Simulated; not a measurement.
Values are calculated unless marked as measured or tabulated.
Question: The table gives one normalised radial function P(r) = r R(r) of Ac33+ in [Kr] 4d10 4f10 (r in bohr). Code: a radial shooting solver on a logarithmic mesh with Libxc functionals. Model: non-relativistic Kohn-Sham, PBE, spin-polarised, spherical densities, point nucleus; open shells are filled with parallel spins first (spin-orbit coupling, left out, can overturn this in heavy ions); relativity is left out, which matters for an element this heavy.

r,P
0.002081,0.1461
0.002688,0.1782
0.0035,0.2144
0.004557,0.2511
0.005886,0.2823
0.007665,0.3016
0.009901,0.2963
0.01289,0.2512
0.01665,0.1550
0.02169,-0.0046
0.02824,-0.2092
0.03648,-0.3988
0.0475,-0.4892
0.06135,-0.3703
0.07989,0.0018
0.1032,0.4628
0.1344,0.6887
0.175,0.3296
0.226,-0.4510
0.2943,-0.9645
0.3802,-0.4989
0.495,0.7149
0.6395,1.5018
0.8327,1.2420
1.084,0.5073
1.401,0.1032
1.824,0.0081

Which n and l does it have? It may be an empty orbital.

Answer: n = 5, l = 0: the number of nodes gives n - l - 1 = 4, the rise at small r (about r^(l+1)) gives l, and the extent must fit the shell. The curve is that of 5s down; the table hardly tells the two spins apart. 5s down (empty): eigenvalue -1025.4 eV, 4 radial nodes at r = 0.0215, 0.0798, 0.196, 0.427 bohr, <r> = 0.677 bohr, 90 % of the charge inside 0.937 bohr.

Time and hardware: the calculation behind this needed 0.16 s (wall time) on one thread (processor not recorded).
